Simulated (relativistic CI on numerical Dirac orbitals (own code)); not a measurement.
**Electric-dipole lines of No66+**

Method of calculation: Dirac-Coulomb-Breit CI, orbitals from a KLI potential per configuration, model QED (radiative potential, 1s self-energy scaled to tabulated hydrogen-like ionisation energies), unscaled Slater integrals (own radial code, finite nucleus).

Configurations in the expansion (outside the closed core [Ar] 3d10): 4s2 4p6, 4s2 4p5 4d, 4s2 4p5 4f, 4s 4p6 4d, 4s 4p6 4f, 4s2 4p5 5s, 4p6 4d 4f, 4p6 4d2, 4p5 4d3, 4p5 4d2 4f, 4p5 4d2 5s, 4p6 4f2, 4p5 4d 4f2, 4p5 4f3, 4p5 4f2 5s. Double excitations out of closed p, d and f shells are left out; levels of such configurations are missing from the list, as are those of other unlisted configurations, and high levels can miss mixing partners.

| λ vac (Å) | Lower | Upper | A (s⁻¹) | gf | Branching (%) |
| --- | --- | --- | --- | --- | --- |
| 7.8112 | 4s2 4p6 1S_0 [1] | 4s2 4p5 5s 1P°_1 [35] | 3.02e+13 | 8.29e-01 | 99.9 |
| 14.981 | 4s2 4p6 1S_0 [1] | 4s2 4p5 4d 3D°_1 [19] | 1.98e+13 | 2.00e+00 | 100.0 |
| 16.423 | 4s2 4p5 4d 1D°_2 [7] | 4s 4p6 4d 1D_2 [25] | 7.60e+12 | 1.54e+00 | 40.2 |
| 16.577 | 4s2 4p5 4d 3F°_3 [4] | 4s 4p6 4d 3D_2 [23] | 1.30e+13 | 2.67e+00 | 67.2 |
| 16.580 | 4s2 4p5 4f 1F_3 [15] | 4s 4p6 4f 1F°_3 [33] | 6.78e+12 | 1.96e+00 | 34.9 |
| 16.605 | 4s2 4p5 4f 3G_5 [14] | 4s 4p6 4f 3F°_4 [32] | 1.19e+13 | 4.44e+00 | 60.5 |
| 16.607 | 4s2 4p5 4d 3D°_3 [8] | 4s 4p6 4d 1D_2 [25] | 5.82e+12 | 1.20e+00 | 30.8 |
| 16.611 | 4s2 4p5 4f 3G_4 [11] | 4s 4p6 4f 3F°_3 [31] | 1.22e+13 | 3.55e+00 | 60.5 |
| 16.626 | 4s2 4p5 4d 3F°_4 [6] | 4s 4p6 4d 3D_3 [24] | 1.16e+13 | 3.36e+00 | 62.3 |
| 16.632 | 4s2 4p5 4d 3D°_2 [5] | 4s 4p6 4d 3D_2 [23] | 4.91e+12 | 1.02e+00 | 25.4 |
| 16.647 | 4s2 4p5 4d 3P°_1 [3] | 4s 4p6 4d 3D_1 [22] | 8.39e+12 | 1.05e+00 | 41.5 |
| 16.690 | 4s2 4p5 4f 3D_2 [12] | 4s 4p6 4f 3F°_2 [30] | 6.44e+12 | 1.34e+00 | 32.9 |
| 16.710 | 4s2 4p5 4f 3F_4 [16] | 4s 4p6 4f 1F°_3 [33] | 5.03e+12 | 1.47e+00 | 25.9 |
| 16.728 | 4s2 4p5 4f 1D_2 [17] | 4s 4p6 4f 1F°_3 [33] | 6.05e+12 | 1.78e+00 | 31.2 |
| 16.733 | 4s2 4p5 4f 3F_3 [13] | 4s 4p6 4f 3F°_3 [31] | 4.90e+12 | 1.44e+00 | 24.2 |
| 16.754 | 4s2 4p5 4d 3D°_2 [5] | 4s 4p6 4d 3D_1 [22] | 7.81e+12 | 9.86e-01 | 38.7 |
| 16.850 | 4s2 4p5 4f 3F_4 [16] | 4s 4p6 4f 3F°_4 [32] | 5.15e+12 | 1.97e+00 | 26.1 |
| 16.909 | 4s2 4p5 4d 3D°_3 [8] | 4s 4p6 4d 3D_3 [24] | 5.13e+12 | 1.54e+00 | 27.5 |
| 17.257 | 4s2 4p5 4d 1P°_1 [9] | 4s 4p6 4d 1D_2 [25] | 5.04e+12 | 1.13e+00 | 26.7 |
| 28.086 | 4p6 4d2 3F_2 [36] | 4p6 4d 4f 3G°_3 [78] | 5.44e+12 | 4.51e+00 | n/a |
| 29.293 | 4p6 4d2 1G_4 [42] | 4p6 4d 4f 1H°_5 [115] | 3.64e+12 | 5.15e+00 | n/a |
| 29.870 | 4s2 4p5 4d 3D°_2 [5] | 4s2 4p5 4f 3F_3 [13] | 1.16e+12 | 1.09e+00 | 76.4 |
| 30.085 | 4s2 4p5 4d 3F°_3 [4] | 4s2 4p5 4f 3G_4 [11] | 1.41e+12 | 1.72e+00 | 96.8 |
| 30.835 | 4s2 4p6 1S_0 [1] | 4s2 4p5 4d 1P°_1 [9] | 3.66e+12 | 1.57e+00 | 100.0 |
| 30.982 | 4p6 4d2 1G_4 [42] | 4p5 4d3 1F°_3 [114] | 3.19e+12 | 3.21e+00 | n/a |
| 31.290 | 4p6 4d2 3F_4 [44] | 4p5 4d3 3F°_4 [135] | 3.73e+12 | 4.93e+00 | n/a |
| 33.362 | 4p6 4d2 3F_4 [44] | 4p5 4d3 3G°_5 [132] | 1.87e+12 | 3.44e+00 | n/a |
| 36.059 | 4s2 4p5 4d 1D°_2 [7] | 4s2 4p5 4f 1F_3 [15] | 7.29e+11 | 9.95e-01 | 84.9 |
| 36.157 | 4s2 4p5 4d 3F°_4 [6] | 4s2 4p5 4f 3G_5 [14] | 8.76e+11 | 1.89e+00 | 100.0 |
| 36.327 | 4s2 4p5 4d 3D°_3 [8] | 4s2 4p5 4f 3F_4 [16] | 7.95e+11 | 1.41e+00 | 87.5 |

Terms are leading LS components. Brackets give the number of a level in order of energy, since labels repeat. The list gives strong lines, with weight on those to low levels, without lines whose two gauges differ by over a factor of 2.5, among the lowest 200 of 1757 levels, so that lines to higher ones, which can be the strongest, are missing. Levels whose partners in the same complex of configurations lie outside the list can be far off, and so can their lines. Rates are taken at the computed energies, electric ones in the length gauge.

At this charge energies of transitions that change n are usually good to better than 1 %, and those within a shell (Δn = 0) to a few per cent.

(1) From the table, what is the radiative lifetime of 4s 4p6 4d 1D_2?

Results:

(1) The listed rates from this level add up to about 1.85e+13 s⁻¹, 98 % of its decay; with all channels τ = 5.29e-14 s.

LS names give the leading component of a level, which can be under half, so a name can repeat, a term be missing and a line seem to break the LS rules.

Time and hardware: the run behind this took 1.6 s (wall time) on one thread of Intel Xeon Platinum 8375C (Ice Lake). The host was shared, so the time is rough.
